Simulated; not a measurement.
Species: the gallium ion Ga2+. Configuration: [Ne] 3s2 3p5.75 3d10 4s1 5s0.25 (fractional occupations, a model configuration).

Method: scalar-relativistic Kohn-Sham, PBEsol, spin-unpolarised, spherical densities, finite nucleus; Fermi nuclear charge, rms radius 3.9973 fm; computed with a radial shooting solver on a logarithmic mesh with Libxc functionals.

Energy parts (eV):
part                       energy
total                  -52802.057
kinetic                 53695.378
electron-nucleus      -126606.329
Hartree                 22103.263
exchange-correlation    -1994.369

Orbitals (lengths in bohr, moments of r in powers of bohr):
orbital  occ.  eigenvalue (eV)      <r>   <1/r>
1s          2        -10247.06  0.04863   31.28
2s          2        -1286.029   0.2180   6.842
2p          6        -1123.191   0.1908   6.713
3s          2        -172.2299   0.6513   2.187
3p       5.75        -123.0856   0.6775   2.035
3d         10         -43.1701   0.7850   1.677
4s          1         -27.7694    2.027  0.6459
5s       0.25         -10.0998    4.843  0.2702

The highest occupied level is 5s at -10.100 eV. The electron density at the nucleus is 2.85e+04 e/bohr^3 (large components only). The density falls to 0.001 e/bohr^3 at r = 3.36 bohr.

The calculation behind this took 0.07 s of wall time on one thread (processor not recorded).
